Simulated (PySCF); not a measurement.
A PySCF script (with the pyscf-properties extension) for the NMR shieldings of `N#C[B-]1(C#N)[NH2+][BH2-][NH2+]1`, C₂H₆B₂N₄, on a GFN2-xTB geometry:

```python
import basis_set_exchange as bse
import numpy as np
from pyscf import gto, dft
from pyscf.prop import nmr

atoms = """
N     1.320077    2.845159    0.000501
C     1.042560    1.733841    0.050793
B     0.641663    0.233801    0.113384
C     1.847260   -0.681220    0.465562
N     2.724864   -1.371777    0.725621
N    -0.126243   -0.244322   -1.182591
B    -1.403502   -0.511307   -0.254079
N    -0.607076   -0.022512    1.047045
H    -0.257483    0.465199   -1.894432
H     0.253940   -1.070162   -1.630666
H    -1.671582   -1.662271   -0.197816
H    -2.298833    0.215333   -0.518881
H    -0.477093   -0.732729    1.758402
H    -0.989231    0.802494    1.494991
"""
names = dict.fromkeys(["N", "C", "B", "H"], "pcSseg-1")
basis = {el: gto.basis.parse(bse.get_basis(n, elements=[el], fmt="nwchem")) for el, n in names.items()}
mol = gto.M(atom=atoms, basis=basis, charge=0, verbose=0)
mf = dft.RKS(mol, xc="PBE0")
mf.grids.level = 2
mf.grids.alignment = dft.numint.BLKSIZE   # the property module wants whole blocks of grid points
mf.conv_tol = 1e-9
mf.kernel()

calc = nmr.RKS(mf)   # GIAO
C = mf.mo_coeff
Co = C[:, mf.mo_occ > 0]
resp = mf.gen_response(singlet=True, hermi=2)
def vind(x):   # induced exchange potential for any number of trial vectors
    d = np.einsum("pi,xij,qj->xpq", C, 2 * x.reshape(-1, C.shape[1], Co.shape[1]), Co, optimize=True)
    return np.einsum("xpq,pi,qj->xij", resp(d - d.transpose(0, 2, 1)), C, Co, optimize=True).ravel()
mo1, _ = nmr.rhf.solve_mo1(calc, with_cphf=vind)
sigma = calc.kernel(mo1)
for i, s in enumerate(sigma):   # ppm
    print("%2d %-2s %9.2f" % (i, mol.atom_pure_symbol(i), np.trace(s) / 3))
```

**Question.** Give the expected output.

**Answer.** 
```
 0 N     -77.85
 1 C      58.00
 2 B     124.72
 3 C      57.98
 4 N     -77.88
 5 N     235.40
 6 B     114.83
 7 N     235.37
 8 H      29.53
 9 H      29.53
10 H      28.28
11 H      28.28
12 H      29.53
13 H      29.53
```

These numbers come from an equivalent density-fitted implementation of the same equations, which agrees with the script to about 0.01 ppm for H and up to a few tenths of a ppm for heavy atoms, so last digits may differ.

Size and cost of the density-fitted run: 166 basis functions, 15 s wall time on 1 thread of an AMD EPYC 9R45 96-Core, shared host; peak memory 0.74 GiB.
